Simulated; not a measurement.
`CN[SiH](C)S` and `C[SiH](S)[SeH]` differ in one atom or group.

PBE0-D4/def2-TZVP geometries, multiplicity 1. Each molecule was computed in one conformer, which needn't be the lowest.

Scalar relativity is left out up to krypton.

```json
{"property": "LUMO energy (PBE/def2-TZVPP) / eV", "`CN[SiH](C)S`": "-0.32"}
{"property": "HOMO energy (B3LYP/def2-TZVPP) / eV", "`CN[SiH](C)S`": "-6.61"}
{"property": "LUMO energy (B3LYP/def2-TZVPP) / eV", "`CN[SiH](C)S`": "0.32"}
{"property": "LUMO energy (ωB97M-V/def2-TZVPP) / eV", "`CN[SiH](C)S`": "2.28"}
{"property": "LUMO energy (PBE0/def2-TZVPP) / eV", "`CN[SiH](C)S`": "0.59"}
{"property": "HOMO energy (PBE/def2-TZVPP) / eV", "`CN[SiH](C)S`": "-5.48"}
```

What does the change do to each property? (Best estimate.)

The program gave:
```
                             property  `C[SiH](S)[SeH]`  shift
    LUMO energy (PBE/def2-TZVPP) / eV             -0.86  -0.54
  HOMO energy (B3LYP/def2-TZVPP) / eV             -6.87  -0.26
  LUMO energy (B3LYP/def2-TZVPP) / eV             -0.23  -0.55
LUMO energy (ωB97M-V/def2-TZVPP) / eV              1.87  -0.41
   LUMO energy (PBE0/def2-TZVPP) / eV              0.03  -0.56
    HOMO energy (PBE/def2-TZVPP) / eV             -5.97  -0.49
```

With PBE0 the HOMO falls by 0.29 eV and the LUMO falls by 0.56 eV, so the gap narrows by about 0.27 eV. PBE moves the HOMO by -0.49 eV and ωB97M-V by -0.15 eV.

B3LYP here is the variant with VWN-RPA as its local correlation; programs differ in this.

Spin–orbit coupling is left out; it splits and shifts lone-pair levels of the heavy atoms by tenths of an eV.

Positive LUMOs are unbound, so they and the gaps depend on the basis.

Wall-clock times of runs on species here (10 to 14 atoms): PBE0-D4/def2-TZVPP single point (2 runs), 4.2 to 4.3 s each; B97M-V/def2-TZVPP single point, 13 s; wB97M-V/def2-TZVPP single point (2 runs), 15 to 16 s each; PBE0-D4/def2-TZVP relaxation (2 runs), 40 to 41 s each; PBE0-D4/def2-TZVP vibrational analysis, 4.4 min. They ran on 4 threads of Arm Neoverse V1. The hosts were shared, and the program was a development build.
